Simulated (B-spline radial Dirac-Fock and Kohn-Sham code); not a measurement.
Kohn-Sham estimates against Dirac-Fock for the levels of Rn²⁵⁺

System: the Rn²⁵⁺ ion in the configuration [Kr] 4d10 4f14 5s1.

The density-functional columns are spherical, spin-unpolarised Dirac-Kohn-Sham results without Breit or QED terms: −ε is minus the orbital energy of the initial state and ΔSCF the difference of two total energies. The reference in the last column comes from multi-electron Dirac-Fock with separately optimised hole states, Breit and Lamb-shift corrections added in first order. All numbers are from a radial atomic solver, in eV; a selection of levels is shown. The Kohn-Sham columns are given as differences from the reference. For the 1s level of heavy atoms much of the gap between ΔSCF and the reference is the Breit and QED part, -581.5 eV here; for other levels the error of the functional can be larger.

```tsv
level	LDA −ε − DF	LDA ΔSCF − DF	Dirac-Fock
K	-131.3	+574.3	99089.3
L1	-191.0	-46.4	18737.9
L2	-128.1	+56.3	18016.0
L3	-156.8	-5.5	15294.7
M1	-115.3	-63.4	5146.0
M2	-93.6	-38.3	4822.2
M3	-94.0	-44.2	4199.2
M4	-71.1	-13.3	3680.8
M5	-73.4	-17.5	3552.2
N2	-57.1	-28.6	1594.9
N3	-56.4	-29.6	1434.3
N4	-43.3	-16.4	1202.3
N5	-43.3	-16.9	1172.0
N6	-25.6	+1.3	867.5
N7	-26.0	+0.7	860.3
O1	-6.9	+9.2	775.0
```

For the outermost level NIST gives 800 ± 40 eV (theoretical); the differences from it are LDA −ε -31.88, LDA ΔSCF -15.81, Dirac-Fock -24.98 eV.

Values without a named source are computed, but for edge energies of neutral atoms, which are taken from tables.
